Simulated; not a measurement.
A geometry relaxed with PBE-D3(BJ)/def2-TZVP, charge 0, multiplicity 1:

```xyz
9

B      1.5644     0.1790     0.0274
C      0.0515     0.1513    -0.1780
C     -1.3060    -0.3104     0.1741
O      0.3316     0.9452    -1.1076
H      2.0301     0.9974     0.7713
H      2.2392    -0.6262    -0.5526
H     -1.5087    -0.0474     1.2244
H     -2.0707     0.1217    -0.4850
H     -1.3313    -1.4105     0.1261
```

Write the SMILES and the bond lengths and angles.

`BC(C)=O`
Bonds (Å): B1–C2 1.527, B1–H5 1.200, B1–H6 1.200, C2–C3 1.477, C2–O4 1.254, C3–H7 1.102, C3–H8 1.098, C3–H9 1.101. Bond angles (°): C2–B1–H5 118.7, C2–B1–H6 118.7, H5–B1–H6 122.6, B1–C2–C3 152.2, B1–C2–O4 82.4, C3–C2–O4 125.5, C2–C3–H7 108.8, C2–C3–H8 112.0, C2–C3–H9 108.8, H7–C3–H8 110.5, H7–C3–H9 106.0, H8–C3–H9 110.5.
